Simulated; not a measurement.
The gradient vanishes at this geometry of GaH5.

```xyz
6

Ga     0.0000    -0.3679     0.3625
H      0.0000     0.1421     1.8202
H      1.0532     0.6954    -0.5395
H      0.0000     0.9151    -0.7259
H     -1.0532     0.6954    -0.5395
H      0.0000    -1.7233    -0.3778
```
Charge 0, spin multiplicity 1.

Problem. A frequency calculation with frozen-core CCSD(T)/def2-TZVP, restricted as run follows. What does it show?

Solution. First-order saddle, 1614i cm⁻¹. Vibrational wavenumbers (cm⁻¹): 1614i, 596, 674, 702, 760, 1125, 1289, 1530, 1838, 1991, 2059, 2078. The lowest imaginary mode moves mainly H4, H3, H5. Stepping along it and relaxing lowers the energy by 29.0 kcal/mol: it ends as a complex of GaH3 + H2 (closest contact Ga1···H4 2.3 Å), SMILES [GaH3].[H][H]; an H2 unit (H4–H5 0.75 Å) sits side-on at Ga1, and the point group is then Cs (very flat minimum (lowest mode 6i cm⁻¹; its symmetry is not resolved)). At the end point: Distances between the pieces and their soft modes are only loosely converged.
